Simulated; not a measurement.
Fl I, 114 electrons, occupied as [Rn] 5f14 6d10 7s2 7p2 (a chosen configuration; the ground configuration is not known).

Method: scalar-relativistic Kohn-Sham, BLYP, spin-unpolarised, spherical densities, finite nucleus; Fermi nuclear charge, rms radius 6.1 fm (estimated from 0.836 A^(1/3) + 0.57 fm); computed with a radial shooting solver on a logarithmic mesh with Libxc functionals.

Energy parts (eV):
part                       energy
total                 -1339685.30
kinetic                1802248.39
electron-nucleus      -3596234.77
Hartree                 473568.76
exchange-correlation    -19267.67

Orbitals (lengths in bohr, moments of r in powers of bohr; <r^-3> diverges for s and p1/2):
orbital,occ.,eigenvalue (eV),<r>,<r^-3>
1s,2,-201841.4,0.009468,-
2s,2,-41465.29,0.03979,-
2p,6,-30735.44,0.04059,126800
3s,2,-11163.72,0.1042,-
3p,6,-8309.133,0.1145,33630
3d,10,-6640.711,0.1059,2867
4s,2,-3218.576,0.2221,-
4p,6,-2295.875,0.2511,9841
4d,10,-1661.769,0.2595,793.2
4f,14,-1082.047,0.2458,186.2
5s,2,-850.8635,0.4369,-
5p,6,-542.2718,0.5082,2852
5d,10,-309.7420,0.5719,204.3
5f,14,-98.1769,0.6725,35.85
6s,2,-162.2677,0.8826,-
6p,6,-77.3487,1.105,597.2
6d,10,-16.9649,1.546,26.16
7s,2,-15.3402,2.171,-
7p,2,-3.1767,3.625,39.38

The highest occupied level is 7p at -3.177 eV. Summed over all electrons, <r^2> = 94.47 bohr^2, which gives a Langevin (diamagnetic) susceptibility term of -74.8 x 10^-6 cm^3/mol. The density falls to 0.001 e/bohr^3 at r = 4.86 bohr. The electron density at the nucleus is 4.89e+07 e/bohr^3 (large components only).

Timing: the run behind this took 0.2 s of wall time on one thread (processor not recorded).
